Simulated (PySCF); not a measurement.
Species: C2H10OSSi2.
Cartesian coordinates in Å at the GFN2-xTB level; atoms count from 1:
```
atom  x, y, z in Å
C1    -2.3590    0.3556    0.7447
C2    -0.9894    0.4876    0.0893
Si3    0.0748   -1.0572    0.3469
O4    -0.7393   -2.3133   -0.2681
S5     1.9534   -0.9509   -0.7214
Si6    2.7797    0.9333   -0.1468
H7    -2.9675    1.2380    0.5541
H8    -2.2573    0.2338    1.8203
H9    -2.8784   -0.5150    0.3542
H10   -0.4798    1.3637    0.4950
H11   -1.1232    0.6704   -0.9792
H12    0.4077   -1.2974    1.7497
H13   -0.2854   -3.0512   -0.6687
H14    2.6853    1.0550    1.3034
H15    2.0211    1.9973   -0.7948
H16    4.1498    0.8593   -0.6224
```

Computed, not measured: TDDFT PBE0/def2-SVPD, vertical, gas phase, core orbitals frozen in the response in PySCF 2.14.0, density-fitted response routines.

Transition dipole moments from the ground state, in atomic units and in the frame of the coordinates above (overall signs are arbitrary), for the states with f of 0.002 or more among the lowest 7:

```json
{"state": "S1", "E (eV)": "5.744", "μx": "0.112", "μy": "-0.094", "μz": "0.193"}
{"state": "S2", "E (eV)": "6.048", "μx": "-0.094", "μy": "0.210", "μz": "-0.193"}
{"state": "S3", "E (eV)": "6.493", "μx": "0.070", "μy": "0.056", "μz": "-0.102"}
{"state": "S4", "E (eV)": "6.681", "μx": "-0.206", "μy": "-0.018", "μz": "0.016"}
{"state": "S5", "E (eV)": "6.990", "μx": "-0.142", "μy": "0.038", "μz": "0.196"}
{"state": "S6", "E (eV)": "7.071", "μx": "0.068", "μy": "0.417", "μz": "0.095"}
{"state": "S7", "E (eV)": "7.211", "μx": "0.291", "μy": "0.070", "μz": "0.095"}
```

**Question.** What oscillator strength does each state have?

**Answer.** f = (2/3) ΔE |μ|² with ΔE in hartree (27.2114 eV).

```csv
state,|μ|² (au),|μ| (D),f
S1,0.059,0.62,0.008
S2,0.090,0.76,0.013
S3,0.018,0.35,0.003
S4,0.043,0.53,0.007
S5,0.060,0.62,0.010
S6,0.188,1.10,0.033
S7,0.099,0.80,0.017
```

**Question.** Which bond between heavy atoms lies closest to the direction of the S6 transition dipole?

**Answer.** S5–Si6, at 14° from it; next Si3–O4 at 25°.

**Question.** What angle do the transition dipoles of S2 and S7 make?

**Answer.** |cos θ| = |μa·μb| / (|μa| |μb|) = 0.33, so θ ≈ 71° (taken between 0 and 90°, since the signs are arbitrary).

**Question.** What peak molar absorption coefficient would the strongest computed level give as a lone Gaussian band 0.3 eV wide at half height?

**Answer.** ε(max) = 2.175×10⁸ f / FWHM, with the width in cm⁻¹. S6: 2.175×10⁸ × 0.0325 / 2420 ≈ 2900 L mol⁻¹ cm⁻¹.

One conformer stands for the species.

Time and hardware: the TDDFT PBE0/def2-SVPD run behind this (16 atoms in its input) took 86 s of wall time on one thread of Intel Xeon at 2.5 GHz, with a peak memory of 0.86 GiB. The host was shared with other jobs.
